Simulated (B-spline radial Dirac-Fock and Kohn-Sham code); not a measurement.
# Ionisation of each subshell: No³⁺

System: nobelium as No³⁺ in the configuration 1s2 2s2 2p6 3s2 3p6 3d10 4s2 4p6 4d10 4f14 5s2 5p6 5d10 5f12 6s2 6p6 7p1 (not the ground configuration); nuclear rms radius 5.8989 fm (A = 259).

Input file task.json (cfg lists n, l and occupation; rrms is the nuclear radius in fm):

```json
{"items": [{
  "Z": 102,
  "q": 3,
  "cfg": [[1, 0, 2], [2, 0, 2], [2, 1, 6], [3, 0, 2], [3, 1, 6], [3, 2, 10], [4, 0, 2], [4, 1, 6], [4, 2, 10], [4, 3, 14], [5, 0, 2], [5, 1, 6], [5, 2, 10], [5, 3, 12], [6, 0, 2], [6, 1, 6], [7, 1, 1]],
  "A": 259,
  "rrms": 5.8989,
  "do": ["binding"]
}]}
```

Run with: `python xray_run.py task.json out`

These are calculated numbers from a radial atomic solver; the model is multi-electron Dirac-Fock with separately optimised hole states, Breit and Lamb-shift corrections added in first order. Correlation and solid-state effects are left out. Energies are counted from the vacuum level. Subshells whose hole state is unreliable or did not converge are left out.

All terms are in eV, carry their sign (relaxation lowers the binding energy) and add up to the binding energy; ⟨r⟩ is the mean radius of the orbital in the initial state.

```tsv
subshell	−ε (Koopmans)	relaxation	Breit	self-energy	vacuum polarisation	binding energy	⟨r⟩ (bohr)
1s	150430.9	-116.56	-693.43	-527.35	155.25	149248.8	0.012
2s	29507.9	-70.01	-91.22	-93.11	27.00	29280.5	0.048
2p1/2	28542.8	-76.76	-151.46	-13.66	4.68	28305.6	0.038
2p3/2	22050.9	-68.17	-73.29	-8.69	-0.74	21900.0	0.050
3s	7809.6	-40.82	-18.92	-21.87	6.44	7734.4	0.125
3p1/2	7365.9	-42.76	-31.67	-3.83	1.25	7288.9	0.117
3p3/2	5817.2	-38.00	-14.33	-2.43	-0.23	5762.2	0.138
3d3/2	5135.3	-42.17	-13.43	1.22	-0.27	5080.7	0.118
3d5/2	4844.5	-40.71	-8.93	0.52	-0.24	4795.2	0.124
4s	2182.7	-20.44	-4.65	-6.06	1.80	2153.3	0.270
4p1/2	1974.5	-20.75	-7.89	-0.96	0.34	1945.3	0.267
4p3/2	1545.6	-18.23	-3.03	-0.59	-0.08	1523.7	0.305
4d3/2	1219.7	-18.76	-2.46	0.37	-0.08	1198.8	0.298
4d5/2	1144.1	-18.06	-1.33	0.19	-0.08	1124.8	0.309
5s	554.8	-8.93	-1.13	-1.63	0.49	543.6	0.550
5p1/2	465.8	-8.61	-1.88	-0.22	0.08	455.2	0.566
5p3/2	353.8	-7.07	-0.59	-0.12	-0.03	346.0	0.644
5d3/2	221.5	-6.24	-0.36	0.11	-0.02	215.0	0.702
5d5/2	204.5	-5.81	-0.11	0.07	-0.02	198.6	0.729
5f	54.68	-3.65	0.14	0.06	-0.01	51.22	0.980
6s	114.9	-1.89	-0.22	-0.35	0.11	112.6	1.197
6p1/2	84.51	-1.67	-0.32	-0.04	0.02	82.49	1.299
6p3/2	63.82	-1.10	-0.07	-0.01	-0.01	62.63	1.530
7p	22.34	-0.01	-0.02	0.00	0.00	22.31	3.744
```

For the deepest level, K (1s), the Breit terms make up -0.465 % of the binding energy, QED -0.249 % and orbital relaxation -0.078 %.

Spin-orbit splittings: 2p 6405.5 eV, 3p 1526.7 eV, 3d 285.5 eV, 4p 421.5 eV, 4d 73.98 eV, 5p 109.2 eV, 5d 16.38 eV.
